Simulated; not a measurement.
Results of a calculation; reference values are marked as such.
Question: All-electron atom: U3+ in [Rn] 5f2.5 7p0.5 (fractional occupations, a model configuration). Level of theory: Dirac Kohn-Sham, PBE, spin-unpolarised, spherical densities, finite nucleus; open shells fill j = l - 1/2 first; Fermi nuclear charge, rms radius 5.8571 fm (a radial shooting solver on a logarithmic mesh with Libxc functionals). Some entries of the table are withheld. Estimate them.

| orbital | occ. | eigenvalue (eV) | <r^2> (bohr^2) | <1/r> (bohr^-1) |
|---|---|---|---|---|
| 1s1/2 | 2 | -115671.6 | 0.0002621 | 122.4 |
| 2s1/2 | 2 | -21626.21 | 0.003861 | 30.96 |
| 2p1/2 | 2 | -20877.03 | 0.002657 | 30.95 |
| 2p3/2 | 4 | -17050.38 | 0.003822 | 22.79 |
| 3s1/2 | 2 | -5478.813 | 0.02497 | 11.27 |
| 3p1/2 | 2 | (1) | (2) | 11.19 |
| 3p3/2 | 4 | (3) | (4) | 9.030 |
| 3d3/2 | 4 | -3695.399 | 0.02141 | (5) |
| 3d5/2 | 6 | -3516.460 | 0.02304 | (6) |
| 4s1/2 | 2 | -1415.320 | 0.1158 | 4.831 |
| 4p1/2 | 2 | -1258.538 | 0.1155 | 4.724 |
| 4p3/2 | 4 | -1028.712 | 0.1430 | 3.983 |
| 4d3/2 | 4 | -776.7463 | 0.1425 | 3.803 |
| 4d5/2 | 6 | -734.4582 | 0.1513 | 3.650 |
| 4f5/2 | 6 | -403.4286 | 0.1452 | 3.382 |
| 4f7/2 | 8 | -392.4128 | 0.1496 | 3.325 |
| 5s1/2 | 2 | -334.4640 | 0.4990 | 2.142 |
| 5p1/2 | 2 | -273.4757 | 0.5422 | 2.031 |
| 5p3/2 | 4 | -219.1347 | 0.6717 | 1.758 |
| 5d3/2 | 4 | -129.3537 | 0.8536 | 1.535 |
| 5d5/2 | 6 | -121.2753 | 0.9094 | 1.478 |
| 6s1/2 | 2 | -72.8144 | 2.376 | 0.9122 |
| 6p1/2 | 2 | -54.8401 | (7) | 0.8146 |
| 6p3/2 | 4 | -45.4109 | (8) | 0.7073 |
| 5f5/2 | 2.5 | -28.9146 | 2.240 | 0.9661 |
| 5f7/2 | 0 | -27.9995 | 2.345 | 0.9442 |
| 7p1/2 | 0.5 | -18.3507 | (9) | 0.3418 |
| 7p3/2 | 0 | -16.5512 | (10) | 0.3095 |

Answer: 
(1) 3p1/2 eigenvalue (eV): -5133.053
(2) 3p1/2 <r^2> (bohr^2): 0.02241
(3) 3p3/2 eigenvalue (eV): -4251.441
(4) 3p3/2 <r^2> (bohr^2): 0.02853
(5) 3d3/2 <1/r> (bohr^-1): 8.934
(6) 3d5/2 <1/r> (bohr^-1): 8.498
(7) 6p1/2 <r^2> (bohr^2): 2.925
(8) 6p3/2 <r^2> (bohr^2): 3.716
(9) 7p1/2 <r^2> (bohr^2): 15.38
(10) 7p3/2 <r^2> (bohr^2): 18.52

The calculation behind this took 0.21 s of wall time on one thread (processor not recorded).
